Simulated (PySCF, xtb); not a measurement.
C5H6O2, SMILES C1C(=CO1)CC=O. Other conformers were not sampled.

Harmonic wavenumbers (cm⁻¹) from GFN2-xTB run with xtb at its own minimum, in rising order: 33, 47, 160, 296, 360, 444, 472, 694, 789, 864, 946, 959, 967, 1011, 1029, 1058, 1065, 1116, 1162, 1230, 1235, 1289, 1372, 1423, 1427, 1701, 1794, 2768, 2980, 2989, 2995, 3003, 3151.

Question: What does PySCF with PBE-D3(BJ)/def2-SVP give at its own minimum? (The exact figures need the calculation; the answer reports its results.)

Answer: 42, 65, 165, 302, 369, 441, 472, 672, 823, 830, 879, 930, 956, 968, 1023, 1051, 1071, 1117, 1181, 1209, 1268, 1289, 1355, 1370, 1403, 1663, 1793, 2776, 2971, 2994, 3042, 3065, 3146. Paired by order, the mean absolute difference is 20 cm⁻¹ and the zero-point energies are 61.2 and 61.0 kcal/mol.
